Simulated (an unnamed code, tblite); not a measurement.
Species of one formula, C15H15Br3MoN3 (quartet), each relaxed with PBE-D4/def2-SVP in the unnamed code.

In the def2 sets Mo takes a core potential; there is no spin–orbit coupling. The xTB rows come from tblite. Single mean-field runs in def2-SVP, def2-TZVP are fitted with def2-universal-jkfit.

Run but left out: HF/STO-3G, HF/def2-SVP, MP2/def2-SVP (A: ⟨S²⟩ 5.30 to 6.74, where a pure state has 3.75).

Other spin states weren't relaxed.

A:

```xyz
37

Br   -0.225   -2.677    0.594
Br    1.800    2.039    0.404
Br    2.911   -1.177    1.843
C    -1.466    1.534   -0.241
C    -2.591    2.011   -0.919
C    -3.124    1.260   -1.977
C    -2.506    0.044   -2.307
C    -1.397   -0.380   -1.571
C    -1.421   -0.179    2.649
C    -2.098    0.167    3.821
C    -1.421    0.890    4.813
C    -0.081    1.238    4.588
C     0.531    0.865    3.389
C     1.842    0.010   -2.382
C     2.426   -0.295   -3.614
C     3.045   -1.542   -3.786
C     3.055   -2.437   -2.707
C     2.445   -2.068   -1.505
Mo    0.892   -0.361    0.565
N    -0.873    0.352   -0.553
N    -0.127    0.167    2.428
N     1.843   -0.861   -1.341
H    -0.987    2.113    0.562
H    -3.032    2.972   -0.618
H    -4.005    1.615   -2.534
H    -2.882   -0.587   -3.125
H    -0.912   -1.348   -1.764
H    -1.898   -0.778    1.859
H    -3.146   -0.142    3.948
H    -1.927    1.173    5.749
H     0.500    1.797    5.335
H     1.578    1.117    3.165
H     1.379    0.989   -2.187
H     2.398    0.449   -4.422
H     3.518   -1.809   -4.744
H     3.533   -3.424   -2.784
H     2.424   -2.736   -0.632
```

B:

| atom | x (Å) | y (Å) | z (Å) |
| --- | --- | --- | --- |
| Br1 | 0.716 | 2.571 | 2.719 |
| Br2 | 3.400 | 1.761 | 0.262 |
| Br3 | 0.402 | 3.702 | -0.822 |
| C4 | 1.742 | 1.129 | -2.552 |
| C5 | 1.880 | 0.576 | -3.828 |
| C6 | 1.209 | -0.615 | -4.142 |
| C7 | 0.412 | -1.207 | -3.151 |
| C8 | 0.324 | -0.593 | -1.899 |
| C9 | -1.972 | 0.882 | 1.574 |
| C10 | -3.351 | 0.664 | 1.608 |
| C11 | -4.096 | 0.787 | 0.425 |
| C12 | -3.419 | 1.143 | -0.752 |
| C13 | -2.039 | 1.349 | -0.710 |
| C14 | 2.177 | -0.540 | 2.343 |
| C15 | 2.377 | -1.685 | 3.119 |
| C16 | 1.462 | -2.743 | 3.041 |
| C17 | 0.364 | -2.604 | 2.179 |
| C18 | 0.235 | -1.430 | 1.434 |
| Mo19 | 0.867 | 1.536 | 0.411 |
| N20 | 0.976 | 0.553 | -1.586 |
| N21 | -1.311 | 1.206 | 0.430 |
| N22 | 1.123 | -0.407 | 1.493 |
| H23 | 2.251 | 2.060 | -2.266 |
| H24 | 2.514 | 1.088 | -4.565 |
| H25 | 1.303 | -1.072 | -5.139 |
| H26 | -0.141 | -2.139 | -3.336 |
| H27 | -0.299 | -1.034 | -1.110 |
| H28 | -1.352 | 0.838 | 2.483 |
| H29 | -3.831 | 0.411 | 2.565 |
| H30 | -5.184 | 0.623 | 0.423 |
| H31 | -3.954 | 1.276 | -1.703 |
| H32 | -1.478 | 1.673 | -1.599 |
| H33 | 2.877 | 0.308 | 2.369 |
| H34 | 3.253 | -1.731 | 3.782 |
| H35 | 1.596 | -3.655 | 3.643 |
| H36 | -0.396 | -3.392 | 2.082 |
| H37 | -0.635 | -1.290 | 0.776 |

Task: Estimate which lies lowest at each level, and how far above it the others are (eV).

Result: 
```tsv
level	A	B
GFN1-xTB	0.00	0.18
GFN2-xTB	0.00	0.43
PBE-D4/def2-SVP	0.00	0.44
PBE-D4/def2-TZVP	0.00	0.44
r2SCAN-D4/def2-TZVP	0.00	0.49
PBE0-D4/def2-SVP	0.00	0.53
PBE0-D4/def2-TZVP	0.00	0.52
CAM-B3LYP-D4/def2-TZVP	0.00	0.55
```
Point groups (tolerance 0.1 Å): A C2, B not assigned. A and B have the same bonds, so they are conformers or stereoisomers.

Wall time of the runs with 37 atoms in the input: PBE-D4/def2-SVP single point in the unnamed code (2 runs), 4.6 to 6.5 s each on one NVIDIA H100 GPU, with 4 threads; PBE0-D4/def2-SVP single point in the unnamed code (2 runs), 6.5 to 8 s each on one NVIDIA H100 GPU, with 4 threads; PBE-D4/def2-TZVP single point in the unnamed code (2 runs), 8.5 to 9 s each on one NVIDIA H100 GPU, with 4 threads; r2SCAN-D4/def2-TZVP single point in the unnamed code (2 runs), 7.5 to 12 s each on one NVIDIA H100 GPU, with 4 threads; PBE0-D4/def2-TZVP single point in the unnamed code (2 runs), 10 to 12 s each on one NVIDIA H100 GPU, with 4 threads; CAM-B3LYP-D4/def2-TZVP single point in the unnamed code (2 runs), 10 to 13 s each on one NVIDIA H100 GPU, with 4 threads. They ran on 4 threads of AMD EPYC 7R13, plus one NVIDIA H100 GPU. The times give a sense of scale, and aren't a controlled comparison. The hosts and some GPUs were shared, so the times are rough. The unnamed code was a development build.
